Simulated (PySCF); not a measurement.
Input for PySCF:
```python
from pyscf import gto, scf, dft

mol = gto.Mole()
mol.atom = '''
    C     2.40383578    0.23128589    0.02104572
    C     0.99932557    0.78655491    0.14002323
    O     0.05153369   -0.16931873   -0.17274142
    C    -1.17772207   -0.20041657    0.45796359
    C    -2.26720493   -0.68019929   -0.47903368
    H     2.57443051   -0.49999618    0.81328356
    H     2.54801622   -0.28661578   -0.92641979
    H     3.13315995    1.03104275    0.10402418
    H     0.80119043    1.27136125    1.10969490
    H     0.91407307    1.59500987   -0.61973010
    H    -1.41737427    0.75316825    0.95575942
    H    -1.10938635   -0.95328986    1.27442215
    H    -3.18553412   -0.85896250    0.07153458
    H    -1.97530461   -1.59508166   -0.99331520
    H    -2.44494642    0.07456413   -1.24731551
'''
mol.basis = 'sto-3g'
mol.charge = 1
mol.spin = 1
mol.verbose = 4
mol.build()

mf = dft.UKS(mol)
mf.xc = 'pw91,pw91'
mf.kernel()
```

Task: Estimate the total energy that PW91/STO-3G (PySCF) returns for this input.

Result: -230.3531 Eh

Task: Give the Mulliken (on the basis functions themselves) charges in atom order at the level PW91/STO-3G.

Result: C1 -0.25, C2 -0.04, O3 0.04, C4 -0.04, C5 -0.25, H6 0.13, H7 0.14, H8 0.15, H9 0.16, H10 0.19, H11 0.16, H12 0.19, H13 0.15, H14 0.14, H15 0.13

Task: What number of basis functions does PW91/STO-3G give?

Result: 35

These values belong to the state on which the SCF converged, which isn't shown to be the lowest.
